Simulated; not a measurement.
Co(C5H4SeMe)(CO)2 (C8H7CoO2Se), 19 atoms. Hardware: 2 threads of AMD EPYC 7R13 on a shared host and a share (18 GiB) of an NVIDIA H100 80GB HBM3.

Correlated methods freeze 24 core orbitals; core or outer-core shells of Co, Se are correlated, in sets that lack core-valence functions. Single mean-field runs in def2-TZVP are fitted with def2-universal-jkfit.

Problem. How many basis functions does each of these runs have, and roughly what does it cost? r2SCAN-D4/def2-TZVP, charge -1 doublet at the geometry of the charge 0 singlet, energy, from earlier orbitals; LC-ωPBE (ω = 0.20 bohr⁻¹)/def2-SVP, charge 0 singlet, energy, from earlier orbitals; LC-ωPBE (ω = 0.10 bohr⁻¹)/def2-SVP, charge 0 singlet, energy, from earlier orbitals; LC-ωPBE (ω = 0.15 bohr⁻¹)/def2-SVP, charge 0 singlet, energy, from earlier orbitals; ωB97M-V/def2-TZVP, charge -1 doublet at the geometry of the charge 0 singlet, energy, from earlier orbitals; PBE-D4/def2-SVP, charge 0 triplet, energy with a search over starts; LC-ωPBE (ω = 0.30 bohr⁻¹)/def2-SVP, charge -1 doublet at the geometry of the charge 0 singlet, energy, from earlier orbitals; LDA (SPW92)/def2-TZVP, charge 0 triplet, energy, from earlier orbitals; ωB97M-V/def2-TZVP, charge 0 singlet, energy, from earlier orbitals; PBE0-D4/def2-TZVP, charge 0 singlet, energy and forces, from earlier orbitals; MP2/def2-TZVP, charge 0 triplet, energy, from earlier orbitals; LC-ωPBE (ω = 0.10 bohr⁻¹)/def2-SVP, charge 1 doublet at the geometry of the charge 0 singlet, energy, from earlier orbitals.

Solution. Other jobs shared the machine, so times can vary by a factor of up to 3.

| run | functions | fitting or Cholesky vectors | wall time | peak host memory (GiB) |
| --- | --- | --- | --- | --- |
| LC-ωPBE (ω = 0.20 bohr⁻¹)/def2-SVP, charge 0 singlet, energy, from earlier orbitals | 238 | 2688 | 3.7 s | 0.87 |
| PBE0-D4/def2-TZVP, charge 0 singlet, energy and forces, from earlier orbitals | 445 | 1410 | 4.3 s | 0.95 |
| LC-ωPBE (ω = 0.15 bohr⁻¹)/def2-SVP, charge 0 singlet, energy, from earlier orbitals | 238 | 2688 | 4.4 s | 0.87 |
| LDA (SPW92)/def2-TZVP, charge 0 triplet, energy, from earlier orbitals | 445 | 1410 | 4.4 s | 0.86 |
| LC-ωPBE (ω = 0.10 bohr⁻¹)/def2-SVP, charge 0 singlet, energy, from earlier orbitals | 238 | 2688 | 4.4 s | 0.92 |
| PBE-D4/def2-SVP, charge 0 triplet, energy with a search over starts | 238 | 2688 | 6.5 s | 0.91 |
| ωB97M-V/def2-TZVP, charge 0 singlet, energy, from earlier orbitals | 445 | 1410 | 7 s | 0.99 |
| LC-ωPBE (ω = 0.10 bohr⁻¹)/def2-SVP, charge 1 doublet at the geometry of the charge 0 singlet, energy, from earlier orbitals | 238 | 2688 | 7.5 s | 1.1 |
| MP2/def2-TZVP, charge 0 triplet, energy, from earlier orbitals | 445 | 3128 | 7.5 s | 0.92 |
| r2SCAN-D4/def2-TZVP, charge -1 doublet at the geometry of the charge 0 singlet, energy, from earlier orbitals | 445 | 1410 | 8 s | 1 |
| LC-ωPBE (ω = 0.30 bohr⁻¹)/def2-SVP, charge -1 doublet at the geometry of the charge 0 singlet, energy, from earlier orbitals | 238 | 2688 | 9.5 s | 0.92 |
| ωB97M-V/def2-TZVP, charge -1 doublet at the geometry of the charge 0 singlet, energy, from earlier orbitals | 445 | 1410 | 10 s | 1.3 |
